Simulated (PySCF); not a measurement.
Isomers of C6H6F2, mass 116.044 u with the commonest isotopes. Method used: PBE0-D3(BJ)/def2-SVP geometry optimisation, gas phase in PySCF. One conformer each, none proved a minimum here; rigid rotors.

Problem. Order these by dipole moment, largest first.
A. `FC1=CCC=C[C@@H]1F`
B. `[F:1]/[CH:2]=[C:3]1[CH:4]=[C:5]\1[CH2:6][CH2:7][F:8]` with C4–C5–C6–C7 7°, C5–C6–C7–F8 -59°
C. `[F:1][C:2]1=[C:3]([F:4])[CH2:5][CH2:6][CH:7]=[CH:8]1` with C2–C3–C5–C6 31°, C3–C5–C6–C7 -43°, C5–C6–C7–C8 32°, F1–C2–C8–C7 169°
D. `[CH3:1][CH2:2][CH:3]=[C:4]1[C:5]([F:6])=[C:7]1[F:8]` with C1–C2–C3–C4 -118°
E. `[CH2:1]=[CH:2]/[C:3]([F:4])=[C:5](\[F:6])[CH:7]=[CH2:8]` with C1–C2–C3–F4 0°, C3–C5–C7–C8 180°
F. `[CH2:1]=[CH:2]/[CH:3]=[CH:4]\[CH:5]=[C:6]([F:7])[F:8]` with C1–C2–C3–C4 180°, C3–C4–C5–C6 180°
G. `[F:1][C:2]1=[CH:3][CH2:4][C@H:5]([F:6])[CH:7]=[CH:8]1` with C2–C3–C4–C5 26°, C3–C4–C5–F6 83°, C4–C5–C7–C8 27°, F1–C2–C8–C7 172°
H. `[CH2:1]=[CH:2]/[C:3]([F:4])=[C:5](/[F:6])[CH:7]=[CH2:8]` with C1–C2–C3–F4 1°, C3–C5–C7–C8 180°

Solution. B (3.86 D), A (3.07 D), C (2.78 D), H (2.33 D), G (2.10 D), F (0.73 D), D (0.39 D), E (0.00 D).

Problem. Order these by radius of gyration √(Σ m r²/M), smallest first.
A. `[CH2:1]=[CH:2]/[C:3]([F:4])=[C:5](\[F:6])[CH:7]=[CH2:8]` with C1–C2–C3–F4 0°, C3–C5–C7–C8 180°
B. `[F:1]/[CH:2]=[C:3]1[CH:4]=[C:5]\1[CH2:6][CH2:7][F:8]` with C4–C5–C6–C7 7°, C5–C6–C7–F8 -59°
C. `[CH3:1][CH2:2][CH:3]=[C:4]1[C:5]([F:6])=[C:7]1[F:8]` with C1–C2–C3–C4 -118°
D. `[F:1][C:2]1=[C:3]([F:4])[CH2:5][CH2:6][CH:7]=[CH:8]1` with C2–C3–C5–C6 31°, C3–C5–C6–C7 -43°, C5–C6–C7–C8 32°, F1–C2–C8–C7 169°
E. `FC1=CCC=C[C@@H]1F`
F. `[F:1][C:2]1=[CH:3][CH2:4][C@H:5]([F:6])[CH:7]=[CH:8]1` with C2–C3–C4–C5 26°, C3–C4–C5–F6 83°, C4–C5–C7–C8 27°, F1–C2–C8–C7 172°
G. `[CH2:1]=[C:2]([F:3])/[CH:4]=[CH:5]\[CH:6]=[CH:7]/[F:8]` with C1–C2–C4–C5 179°, C4–C5–C6–C7 -179°
H. `[CH2:1]=[CH:2]/[CH:3]=[CH:4]\[CH:5]=[C:6]([F:7])[F:8]` with C1–C2–C3–C4 180°, C3–C4–C5–C6 180°

Solution. E (1.842 Å), D (1.863 Å), F (1.892 Å), A (2.096 Å), C (2.307 Å), G (2.363 Å), B (2.447 Å), H (2.494 Å).

Problem. Order these by out-of-plane moment Σ m c² = (Ia + Ib − Ic)/2, smallest first.
A. `[CH2:1]=[CH:2]/[CH:3]=[CH:4]\[CH:5]=[C:6]([F:7])[F:8]` with C1–C2–C3–C4 180°, C3–C4–C5–C6 180°
B. `[F:1][C:2]1=[CH:3][CH2:4][C@H:5]([F:6])[CH:7]=[CH:8]1` with C2–C3–C4–C5 26°, C3–C4–C5–F6 83°, C4–C5–C7–C8 27°, F1–C2–C8–C7 172°
C. `[F:1]/[CH:2]=[C:3]1[CH:4]=[C:5]\1[CH2:6][CH2:7][F:8]` with C4–C5–C6–C7 7°, C5–C6–C7–F8 -59°
D. `[F:1][C:2]1=[C:3]([F:4])[CH2:5][CH2:6][CH:7]=[CH:8]1` with C2–C3–C5–C6 31°, C3–C5–C6–C7 -43°, C5–C6–C7–C8 32°, F1–C2–C8–C7 169°
E. `[CH3:1][CH2:2][CH:3]=[C:4]1[C:5]([F:6])=[C:7]1[F:8]` with C1–C2–C3–C4 -118°
F. `FC1=CCC=C[C@@H]1F`

Solution. A (0.00 u·Å²), D (6.22 u·Å²), C (10.69 u·Å²), F (14.84 u·Å²), E (15.40 u·Å²), B (34.00 u·Å²).

```json
{"SMILES": "FC1=CCC=C[C@@H]1F", "point group": "C1", "Ia (u·Å²)": "171.52", "Ib (u·Å²)": "237.07", "Ic (u·Å²)": "378.89", "κ": "-0.01", "μa (D)": "2.88", "μb (D)": "0.60", "μc (D)": "0.88"}
{"SMILES": "CCC=C1C(F)=C1F", "point group": "C1", "Ia (u·Å²)": "151.35", "Ib (u·Å²)": "481.56", "Ic (u·Å²)": "602.10", "κ": "-0.83", "μa (D)": "0.35", "μb (D)": "0.16", "μc (D)": "0.04"}
{"SMILES": "C=C/C=C\\C=C(F)F", "point group": "Cs", "Ia (u·Å²)": "77.60", "Ib (u·Å²)": "644.34", "Ic (u·Å²)": "721.93", "κ": "-0.97", "μa (D)": "0.71", "μb (D)": "0.16", "μc (D)": "0.00"}
{"SMILES": "FC1=CC[C@H](F)C=C1", "point group": "–", "Ia (u·Å²)": "128.43", "Ib (u·Å²)": "321.07", "Ic (u·Å²)": "381.51", "κ": "-0.81", "μa (D)": "0.67", "μb (D)": "0.10", "μc (D)": "1.98"}
{"SMILES": "C=C/C(F)=C(\\F)C=C", "point group": "C2h", "Ia (u·Å²)": "109.30", "Ib (u·Å²)": "400.53", "Ic (u·Å²)": "509.83", "κ": "-0.85", "μa (D)": "0.00", "μb (D)": "0.00", "μc (D)": "0.00"}
{"SMILES": "F/C=C1C=C\\1CCF", "point group": "C1", "Ia (u·Å²)": "67.16", "Ib (u·Å²)": "638.22", "Ic (u·Å²)": "684.00", "κ": "-0.98", "μa (D)": "3.28", "μb (D)": "1.82", "μc (D)": "0.93"}
{"SMILES": "FC1=C(F)CCC=C1", "point group": "C1", "Ia (u·Å²)": "169.08", "Ib (u·Å²)": "239.97", "Ic (u·Å²)": "396.61", "κ": "-0.03", "μa (D)": "2.74", "μb (D)": "0.47", "μc (D)": "0.16"}
{"SMILES": "C=C(F)/C=C\\C=C/F", "point group": "–", "Ia (u·Å²)": "75.03", "Ib (u·Å²)": "572.93", "Ic (u·Å²)": "647.92", "κ": "-0.97", "μa (D)": "0.31", "μb (D)": "0.14", "μc (D)": "0.01"}
{"SMILES": "C=C/C(F)=C(/F)C=C", "point group": "C2v", "Ia (u·Å²)": "127.10", "Ib (u·Å²)": "381.56", "Ic (u·Å²)": "508.65", "κ": "-0.78", "μa (D)": "0.00", "μb (D)": "2.33", "μc (D)": "0.00"}
```

Timing: 9 timed runs behind this (PBE0-D3(BJ)/def2-SVP geometry optimisation; inputs of 14 atoms) took 69 s to 3.1 min of wall time each (median 2.3 min), on one thread of various Arm Neoverse processors. The hosts were shared with other jobs.
